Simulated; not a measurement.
Relaxation of trans-Sn(SMe2)2F4 (C₄H₁₂F₄S₂Sn) with RKS PBE-D4/def2-SVP.

```sh
$ dft run in.yaml --threads 4 --pin off --events-out ev --progress --plain --max-ram 6963MiB
```

```yaml
crystal:
  periodic: [false, false, false]
  atoms:
    - {symbol: Sn, position_ang: [0.001390, -0.000730, 0.001110]}
    - {symbol: S, position_ang: [-0.150880, 0.008980, 2.677680]}
    - {symbol: C, position_ang: [-1.349290, -1.326020, 2.885910]}
    - {symbol: C, position_ang: [-1.237870, 1.437790, 2.881660]}
    - {symbol: H, position_ang: [-2.180440, -1.182290, 2.203510]}
    - {symbol: H, position_ang: [-1.687350, -1.329260, 3.917710]}
    - {symbol: H, position_ang: [-0.838280, -2.253560, 2.651220]}
    - {symbol: H, position_ang: [-2.072440, 1.363390, 2.192520]}
    - {symbol: H, position_ang: [-1.582150, 1.466810, 3.911010]}
    - {symbol: H, position_ang: [-0.650270, 2.320190, 2.652780]}
    - {symbol: S, position_ang: [0.150220, -0.017140, -2.675800]}
    - {symbol: C, position_ang: [1.247220, -1.437380, -2.876450]}
    - {symbol: C, position_ang: [1.338220, 1.325810, -2.892090]}
    - {symbol: H, position_ang: [2.092100, -1.345940, -2.201720]}
    - {symbol: H, position_ang: [1.576160, -1.478080, -3.910520]}
    - {symbol: H, position_ang: [0.672590, -2.322930, -2.626700]}
    - {symbol: H, position_ang: [2.167770, 1.195390, -2.204920]}
    - {symbol: H, position_ang: [1.680770, 1.322620, -3.922420]}
    - {symbol: H, position_ang: [0.818550, 2.251180, -2.667990]}
    - {symbol: F, position_ang: [2.099400, -0.076350, -0.041060]}
    - {symbol: F, position_ang: [-2.096880, 0.079010, 0.040180]}
    - {symbol: F, position_ang: [0.078880, 2.093530, -0.003900]}
    - {symbol: F, position_ang: [-0.077420, -2.095020, 0.008300]}
basis:
  gaussian: {orbitals: def2-SVP}
hamiltonian: {xc: pbe, dispersion: d4}
scf: {lower_state_search: "off"}
output: {orbitals: {seedname: orbitals}}
relax: {f_tol: 0.03, max_steps: 70}
```

It took 16 s on 4 threads of Arm Neoverse V2 on a shared host.

Positions (Å) and forces (eV/Å) at steps 1, 2, 3, 4, 5 of 5:

```xyz
23
step=1 energy=-42673.2446 eV
Sn    0.001   -0.001    0.001   -0.003    0.010   -0.002
S    -0.151    0.009    2.678    0.296   -0.003   -0.222
C    -1.349   -1.326    2.886    0.221    0.187   -0.012
C    -1.238    1.438    2.882    0.217   -0.217   -0.017
H    -2.180   -1.182    2.204   -0.483    0.145   -0.586
H    -1.687   -1.329    3.918   -0.188   -0.007    0.709
H    -0.838   -2.254    2.651    0.348   -0.590   -0.229
H    -2.072    1.363    2.193   -0.495   -0.104   -0.587
H    -1.582    1.467    3.911   -0.191    0.020    0.706
H    -0.650    2.320    2.653    0.395    0.565   -0.223
S     0.150   -0.017   -2.676   -0.304    0.012    0.225
C     1.247   -1.437   -2.876   -0.201    0.193    0.006
C     1.338    1.326   -2.892   -0.220   -0.184    0.023
H     2.092   -1.346   -2.202    0.491    0.113    0.579
H     1.576   -1.478   -3.911    0.181   -0.026   -0.707
H     0.673   -2.323   -2.627   -0.387   -0.557    0.241
H     2.168    1.195   -2.205    0.481   -0.137    0.584
H     1.681    1.323   -3.922    0.189    0.002   -0.708
H     0.819    2.251   -2.668   -0.351    0.590    0.219
F     2.099   -0.076   -0.041   -1.548    0.054   -0.060
F    -2.097    0.079    0.040    1.549   -0.059    0.064
F     0.079    2.094   -0.004   -0.061   -1.639    0.004
F    -0.077   -2.095    0.008    0.063    1.634   -0.007
23
step=2 energy=-42673.7562 eV
Sn    0.001    0.000    0.000   -0.003   -0.001    0.001
S    -0.083    0.008    2.619    0.199   -0.002    0.051
C    -1.286   -1.343    2.756   -0.109   -0.027    0.198
C    -1.175    1.450    2.752   -0.097    0.026    0.191
H    -2.098   -1.173    2.031   -0.067    0.042   -0.139
H    -1.661   -1.376    3.792   -0.045   -0.035    0.125
H    -0.756   -2.273    2.502    0.109   -0.125   -0.078
H    -1.994    1.345    2.024   -0.074   -0.035   -0.140
H    -1.550    1.512    3.787   -0.044    0.039    0.128
H    -0.571    2.335    2.503    0.118    0.118   -0.078
S     0.082   -0.015   -2.618   -0.203    0.011   -0.047
C     1.183   -1.451   -2.747    0.113   -0.039   -0.200
C     1.276    1.344   -2.761    0.110    0.025   -0.195
H     2.009   -1.333   -2.027    0.067    0.037    0.137
H     1.549   -1.522   -3.785    0.041   -0.038   -0.123
H     0.588   -2.336   -2.481   -0.118   -0.115    0.080
H     2.087    1.184   -2.033    0.068   -0.041    0.138
H     1.653    1.372   -3.797    0.046    0.035   -0.126
H     0.738    2.271   -2.517   -0.110    0.124    0.077
F     1.987   -0.073   -0.109    0.224   -0.006    0.045
F    -1.984    0.075    0.108   -0.223    0.008   -0.045
F     0.075    1.978   -0.004    0.008    0.207   -0.002
F    -0.072   -1.979    0.006   -0.008   -0.206    0.001
23
step=3 energy=-42673.7811 eV
Sn    0.000    0.000    0.001    0.002   -0.003   -0.001
S    -0.101    0.009    2.652    0.153   -0.001   -0.024
C    -1.301   -1.350    2.794   -0.088   -0.040    0.046
C    -1.191    1.458    2.788   -0.081    0.042    0.048
H    -2.113   -1.172    2.064   -0.010   -0.008   -0.024
H    -1.674   -1.400    3.834    0.001   -0.010    0.003
H    -0.762   -2.274    2.520    0.020   -0.012   -0.027
H    -2.013    1.343    2.057   -0.010    0.009   -0.024
H    -1.561    1.539    3.828    0.002    0.010    0.003
H    -0.580    2.337    2.515    0.020    0.010   -0.027
S     0.101   -0.015   -2.651   -0.157    0.008    0.021
C     1.198   -1.458   -2.785    0.086   -0.047   -0.043
C     1.293    1.350   -2.798    0.088    0.040   -0.046
H     2.024   -1.334   -2.060    0.009   -0.008    0.024
H     1.562   -1.545   -3.826   -0.002   -0.009   -0.003
H     0.594   -2.338   -2.501   -0.022   -0.011    0.026
H     2.106    1.180   -2.067    0.009    0.008    0.024
H     1.667    1.397   -3.838   -0.002    0.010   -0.002
H     0.748    2.273   -2.531   -0.019    0.010    0.027
F     1.995   -0.073   -0.086    0.011   -0.001   -0.002
F    -1.994    0.075    0.086   -0.010    0.000    0.003
F     0.074    1.985   -0.005    0.001    0.036   -0.001
F    -0.073   -1.986    0.007   -0.001   -0.033   -0.001
23
step=4 energy=-42673.7838 eV
Sn    0.002   -0.001    0.000   -0.008    0.001    0.001
S    -0.096    0.010    2.652    0.028    0.000   -0.025
C    -1.299   -1.352    2.786   -0.037   -0.046    0.027
C    -1.190    1.462    2.780   -0.032    0.047    0.025
H    -2.114   -1.168    2.061    0.013   -0.002    0.001
H    -1.665   -1.420    3.828    0.011    0.004   -0.016
H    -0.757   -2.271    2.494   -0.004    0.013   -0.009
H    -2.017    1.338    2.055    0.014    0.002    0.001
H    -1.552    1.560    3.822    0.011   -0.005   -0.018
H    -0.579    2.335    2.487   -0.006   -0.014   -0.010
S     0.095   -0.014   -2.653   -0.027    0.002    0.033
C     1.195   -1.461   -2.777    0.034   -0.051   -0.028
C     1.292    1.353   -2.789    0.039    0.048   -0.031
H     2.023   -1.331   -2.054   -0.012    0.000   -0.001
H     1.554   -1.563   -3.819   -0.010    0.004    0.015
H     0.588   -2.336   -2.477    0.004    0.011    0.008
H     2.107    1.174   -2.062   -0.013    0.002   -0.001
H     1.659    1.418   -3.831   -0.011   -0.004    0.018
H     0.746    2.271   -2.501    0.005   -0.015    0.010
F     1.998   -0.074   -0.085   -0.012    0.000   -0.006
F    -1.994    0.074    0.084    0.011   -0.001    0.006
F     0.075    1.986   -0.006    0.000    0.004    0.000
F    -0.072   -1.989    0.006    0.001   -0.001    0.001
23
step=5 energy=-42673.7845 eV
Sn   -0.003    0.001    0.001    0.017   -0.005   -0.004
S    -0.099    0.010    2.650   -0.019    0.002    0.002
C    -1.300   -1.358    2.784   -0.002   -0.011    0.004
C    -1.192    1.466    2.776   -0.004    0.014    0.010
H    -2.123   -1.166    2.069    0.013   -0.002    0.010
H    -1.654   -1.438    3.830    0.009    0.007   -0.018
H    -0.759   -2.271    2.473   -0.009    0.022    0.001
H    -2.027    1.334    2.061    0.015    0.001    0.010
H    -1.539    1.579    3.821    0.008   -0.007   -0.020
H    -0.583    2.334    2.460   -0.012   -0.023    0.001
S     0.101   -0.014   -2.647    0.015    0.001   -0.023
C     1.199   -1.467   -2.775   -0.002   -0.006    0.010
C     1.297    1.358   -2.786    0.001    0.009    0.003
H     2.035   -1.332   -2.063   -0.015    0.000   -0.009
H     1.543   -1.579   -3.821   -0.010    0.009    0.017
H     0.593   -2.336   -2.457    0.009    0.019   -0.002
H     2.122    1.170   -2.072   -0.017    0.002   -0.009
H     1.648    1.437   -3.833   -0.011   -0.008    0.021
H     0.753    2.269   -2.475    0.010   -0.023   -0.001
F     1.992   -0.073   -0.088   -0.002    0.001    0.009
F    -1.999    0.075    0.090    0.007    0.000   -0.007
F     0.070    1.989   -0.005   -0.002    0.000   -0.002
F    -0.076   -1.988    0.008   -0.002   -0.001   -0.002
```

In the def2 sets Sn takes a core potential; there is no spin–orbit coupling.
